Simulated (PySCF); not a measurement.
NICS in rings of unrelated molecules.

NICS is the negative of the GIAO shielding at a point without a nucleus: at the ring centre (0) and 1 Å above and below it (1); zz is the component along the ring normal. Level: GIAO PBE0/pcSseg-1 (PySCF, non-relativistic, gas phase) on the GFN2-xTB geometries, one conformer each. Atom numbers follow the mapped SMILES.

Question: Order these rings by mean NICS(1)zz, lowest (most negative) first (ppm).
A. ring C5–N6–C7–C8–O9 in `[OH:1][C@H:2]([CH2:3][SiH3:4])[c:5]1[n:6][cH:7][cH:8][o:9]1`
B. ring C2–C3–C4–O5–C6–C7 in `[CH3:1][C@H:2]1[CH:3]=[CH:4][O:5][CH2:6][CH2:7]1`
C. ring C3–C4–Si5–O9 in `[CH2:1]=[CH:2][C@@H:3]1[CH2:4][Si@H:5]([C:6]([NH2:7])=[O:8])[O:9]1`
D. ring N4–C5–C6–C7–C8 in `[OH:1][SiH:2]([OH:3])[n:4]1[cH:5][cH:6][cH:7][cH:8]1`
E. ring C2–C6–C7 in `[OH:1][C@@:2]12[CH2:3][CH2:4][CH2:5][C@@H:6]1[CH2:7]2`
F. ring C3–C4–C5–C7–O10 in `[F:1][CH2:2][C@@H:3]1[CH:4]=[C:5]([Cl:6])[C@@H:7]([CH2:8][F:9])[O:10]1`
G. ring C3–O4–C5–C6–P7 in `[CH2:1]=[CH:2][c:3]1[o:4][cH:5][cH:6][p:7]1`

Answer: D (-30.1), A (-27.3), G (-24.5), E (-21.6), F (-3.4), B (1.5), C (2.7).

| SMILES | ring | NICS(0) | NICS(1) | NICS(1)zz | HOMA | rms pucker (Å) | ring atoms with four or more neighbours |
| --- | --- | --- | --- | --- | --- | --- | --- |
| O[SiH](O)n1cccc1 | 5-membered ring with N; formal bonds all aromatic | -13.4 | -11.3 | -30.1 | 0.84 | 0.00 | 0 |
| O[C@H](C[SiH3])c1ncco1 | 5-membered ring with N and O; formal bonds all aromatic | -11.4 | -10.4 | -27.3 | 0.48 | 0.00 | 0 |
| C=Cc1occp1 | 5-membered ring with O and P; formal bonds all aromatic | -11.0 | -10.4 | -24.5 | 0.45 | 0.00 | 0 |
| O[C@@]12CCC[C@@H]1C2 | 3-membered carbocycle; formal bonds all single | -43.5 | -8.4 | -21.6 | – | 0.00 | 3 |
| FC[C@@H]1C=C(Cl)[C@@H](CF)O1 | 5-membered ring with O; formal bonds 1 double, 4 single | -5.3 | -3.0 | -3.4 | – | 0.02 | 2 |
| C[C@H]1C=COCC1 | 6-membered ring with O; formal bonds 1 double, 5 single | -1.3 | -1.9 | 1.5 | – | 0.20 | 3 |
| C=C[C@@H]1C[Si@H](C(N)=O)O1 | 4-membered ring with O and Si; formal bonds all single | -2.0 | -0.3 | 2.7 | – | 0.04 | 3 |

NICS(0) gives another order. The isotropic NICS(1) ties some rings at the printed digit and otherwise keeps the order. HOMA uses Krygowski's 1993 parameters; it is left out where a ring has a four-coordinate atom, a triple bond, no multiple bond or a kind of bond without parameters. NICS(1) and NICS(1)zz are means over the two faces.

Time and hardware: 7 timed runs behind this (PBE0/pcSseg-1 NMR shielding; inputs of 12 to 18 atoms) needed 19 s to 1.7 min of wall time each (median 25 s), on one thread of various AMD EPYC, Arm Neoverse and Intel Xeon processors. The hosts were shared, so the times are rough.
